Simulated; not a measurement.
# What each rung costs, and what it gives

Saddle point of C₂H₁₀OSi, closed shell (C₂H₈Si (C[SiH2]C) + H₂O → CH₆OSi ([CH3][SiH2][OH]) + CH₄; bonds formed: Si1–O7, C2–H6; bonds broken: Si1–C2, H6–O7), PBE0-D4/def2-TZVP structure:

| atom | x (Å) | y (Å) | z (Å) |
| --- | --- | --- | --- |
| Si1 | -0.8702 | 0.1124 | 0.1258 |
| C2 | 0.7374 | -1.4066 | 0.1792 |
| H3 | -1.7381 | -1.0285 | -0.2869 |
| H4 | -1.9416 | 1.0584 | 0.6236 |
| C5 | -0.0990 | 1.1196 | -1.2550 |
| H6 | 0.6536 | -0.3254 | 1.2425 |
| O7 | -0.0206 | 0.3586 | 1.7865 |
| H8 | 0.3705 | -2.3173 | 0.6586 |
| H9 | 0.6771 | -1.5461 | -0.9007 |
| H10 | 1.8153 | -1.3311 | 0.3958 |
| H11 | -0.8812 | 1.6686 | -1.7853 |
| H12 | 0.4619 | 0.5174 | -1.9705 |
| H13 | 0.5868 | 1.8650 | -0.8390 |
| H14 | 0.2480 | 1.2549 | 2.0254 |

Barriers are electronic and count from the start structure reached by relaxing down the imaginary mode.

Computed with an electronic-structure code (basis: as named in each row); correlated methods freeze the cores. B3LYP uses VWN-RPA correlation. Extrapolation: Hartree–Fock as exp(−7.88 √X), correlation as X^−2.97.

Times are rough, for one single point on 8 threads of a shared host (Arm Neoverse V2).

The estimate by CCSD(T) at an estimated basis limit (MP2 extrapolated from triple and quadruple zeta, plus CCSD(T) − MP2 in triple zeta) is 51.09 kcal/mol.

```
      method       basis  time (s)  barrier (kcal/mol)  method less estimate
          HF      STO-3G   under 1               82.21                 31.11
      PBE-D4      STO-3G   under 1               34.90                -16.20
       SPW92    def2-SVP   under 1               32.01                -19.09
    B3LYP-D4       6-31G   under 1               50.27                 -0.83
      PBE-D4    def2-SVP   under 1               41.17                 -9.93
     PBE0-D4    def2-SVP   under 1               46.06                 -5.04
       SPW92  def2-TZVPP   under 1               35.05                -16.05
      PBE-D4  def2-TZVPP         1               43.58                 -7.52
     BLYP-D4  def2-TZVPP         1               47.70                 -3.39
    B3LYP-D4  def2-TZVPP         1               50.35                 -0.75
    BHLYP-D4  def2-TZVPP         1               54.70                  3.60
     PBE0-D4  def2-TZVPP         2               47.34                 -3.76
CAM-B3LYP-D4  def2-TZVPP         2               50.68                 -0.42
     wB97M-V    def2-SVP         2               46.83                 -4.26
   r2SCAN-D4  def2-TZVPP         2               46.04                 -5.06
  r2SCAN0-D4  def2-TZVPP         2               48.56                 -2.54
     CCSD(T)    def2-SVP         3               54.27                  3.18
      B2PLYP  def2-TZVPP         3               51.28                  0.18
    PBE-QIDH  def2-TZVPP         3               49.61                 -1.48
  RPA on PBE  def2-TZVPP         3               51.10                  0.00
     wB97X-V  def2-TZVPP         4               50.53                 -0.56
     wB97M-V  def2-TZVPP         4               48.83                 -2.26
      B97M-V  def2-TZVPP         5               49.93                 -1.17
         MP2  def2-QZVPP        14               49.35                 -1.75
     CCSD(T)  def2-TZVPP        91               51.18                  0.08
```

All methods are single points on the PBE0-D4 structures.

T1 diagnostic: at most 0.011.

Labels in which every atom is bracketed show which atoms are joined, not bond orders.
